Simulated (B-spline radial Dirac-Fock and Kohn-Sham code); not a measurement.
## Kohn-Sham estimates against Dirac-Fock for the levels of Md³⁸⁺

System: the Md³⁸⁺ ion in the configuration [Kr] 4d10 4f14 5s2 5p1.

The density-functional columns are spherical, spin-unpolarised Dirac-Kohn-Sham results without Breit or QED terms: −ε is minus the orbital energy of the initial state and ΔSCF the difference of two total energies. The reference in the last column comes from Dirac-Fock ΔSCF + Breit + QED. All numbers are from a radial finite-basis atomic code, in eV; a selection of levels is shown. The Kohn-Sham columns are given as differences from the reference. For the 1s level of heavy atoms much of the gap between ΔSCF and the reference is the Breit and QED part, -1027.6 eV here; for other levels the error of the functional can be larger.

| level | LDA −ε − DF | LDA ΔSCF − DF | Dirac-Fock |
| --- | --- | --- | --- |
| K | +110.2 | +1037.2 | 146871.8 |
| L1 | -201.7 | -4.5 | 29729.0 |
| L2 | -106.0 | +150.8 | 28773.1 |
| L3 | -175.5 | +15.0 | 22685.6 |
| M1 | -144.3 | -72.4 | 8744.6 |
| M2 | -113.3 | -35.9 | 8309.2 |
| M3 | -118.4 | -52.2 | 6855.4 |
| M4 | -92.8 | -15.5 | 6191.9 |
| M5 | -97.2 | -23.4 | 5917.2 |
| N1 | -87.7 | -49.1 | 3273.5 |
| N2 | -73.6 | -34.6 | 3069.4 |
| N3 | -72.8 | -37.5 | 2659.7 |
| N4 | -56.9 | -20.8 | 2343.3 |
| N5 | -57.0 | -21.8 | 2269.8 |
| N6 | -37.3 | +0.1 | 1856.4 |
| N7 | -38.2 | -1.2 | 1836.0 |
| O1 | -10.0 | +12.3 | 1580.2 |
| O2,3 | -14.4 | +6.0 | 1406.5 |

Values without a named source are computed, but for edge energies of neutral atoms, which are taken from tables.
